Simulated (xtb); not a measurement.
singlet oxygen (O$_{2}$), singlet, geometry from GFN2-xTB, atoms displaced at random by about 0.06 Å a coordinate; GFN2-xTB in xtb 6.7.1.

A correct input:

Input for xtb:
```
$ xtb mol.xyz --gfn 2 --chrg 0 --uhf 0 --opt --json

# file mol.xyz
2

O      0.05328101    -0.06630130    -0.59118505
O     -0.12652780     0.07504046     0.54520551
```

It converges to -7.90675 Eh.

Edit:
```diff
-$ xtb mol.xyz --gfn 2 --chrg 0 --uhf 0 --opt --json
+$ xtb mol.xyz --gfn 2 --chrg 0 --uhf 0 --opt --optimise --json
```

Question: What does the program do after this edit?

Answer: An option is misspelt. The program ignores the option; the run is otherwise unchanged.

Edit:
```diff
-$ xtb mol.xyz --gfn 2 --chrg 0 --uhf 0 --opt --json
+$ xtb mol.xyz --gfn 2 --chrg 0 --uhf 0 --opt --iterations 3 --json
```

Question: What happens when this is run?

Answer: --iterations 3 is too few SCF cycles. The run doesn't converge: `-1- scf: Self consistent charge iterator did not converge`.

Edit:
```diff
-$ xtb mol.xyz --gfn 2 --chrg 0 --uhf 0 --opt --json
+$ xtb mol.xyz --gfn 3 --chrg 0 --uhf 0 --opt --json
```

Question: What happens when this is run?

Answer: --gfn 3 names no method. The program accepts it and gives the same energy as the correct input, -7.90675 Eh, so here the slip does no harm.
